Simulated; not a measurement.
Reactions of `BO[SiH2][SiH2]O`.

Calculated with an electronic-structure code (gas phase, PBE0-D4/def2-TZVP geometries, no zero-point term in ΔE). CCSD(T)/CBS is the MP2 limit (def2-TZVPP, def2-QZVPP) plus CCSD(T) − MP2 in def2-TZVPP, frozen cores. This one scheme is used for every species. DFT in def2-TZVPP. Open shells (•) are unrestricted, without spin–orbit coupling. Each species was taken in one conformer, which may not be the lowest.

| reaction | r2SCAN-D4 (kJ/mol) | B2PLYP (kJ/mol) | ωB97M-V (kJ/mol) | CCSD(T)/CBS(def2) (kJ/mol) |
| --- | --- | --- | --- | --- |
| `BO[SiH2][SiH2]O` + `C=CN[SiH2]Cl` → `BN(C=C)[SiH2]Cl` + `O[SiH2][SiH2]O` | 14 | 19 | 12 | 9 |
| `BO[SiH2][SiH2]O` → `B[O]`• + `O[SiH2][SiH2]`• | 395 | 430 | 439 | 452 |
| `BO[SiH2][SiH2]O` + `BCB` → `BC[SiH2]O` + `BO[SiH2]B` | 13 | 12 | 10 | 10 |
| `BO[SiH2][SiH2]O` + `C[Si](O)(F)S` → `BO[Si](C)(F)S` + `O[SiH2][SiH2]O` | 2 | 5 | 3 | 3 |
| `BO[SiH2][SiH2]O` + `O=CO` → `O=CO[SiH2][SiH2]O` + `BO` | -19 | -14 | -18 | -17 |
| `BO[SiH2][SiH2]O` → `[SiH3]OBO[SiH3]` | -159 | -164 | -164 | -159 |
| `BO[SiH2][SiH2]O` + `[SiH3]CS` → `O[SiH2]SC[SiH3]` + `BO[SiH3]` | -76 | -76 | -80 | -79 |
| `BO[SiH2][SiH2]O` + `CNC` → `CN(C)[SiH2]O` + `BO[SiH3]` | -77 | -84 | -87 | -83 |
| `BO[SiH2][SiH2]O` + H–F → `BO[SiH2]F` + `O[SiH3]` | -162 | -172 | -168 | -162 |
| `BO[SiH2][SiH2]O` → `BO[SiH3]` + `O[SiH]` | 188 | 160 | 159 | 169 |

Largest T1 diagnostic: 0.040, for `B[O]`•, so its coupled-cluster energy is less sure.

Wall times of runs on species here (2 to 14 atoms): PBE0-D4/def2-TZVPP single point (24 runs), 0.15 to 6 s each on 2 to 4 threads, plus one NVIDIA H100 GPU for 2 of the runs; PBE0-D4/def2-TZVP vibrational analysis (21 runs), 1.2 s to 4 min each on 2 to 4 threads. They ran on various AMD EPYC, Arm Neoverse and Intel Xeon processors (where recorded). Some hosts and some GPUs were shared, so the times are rough. The program was a development build.
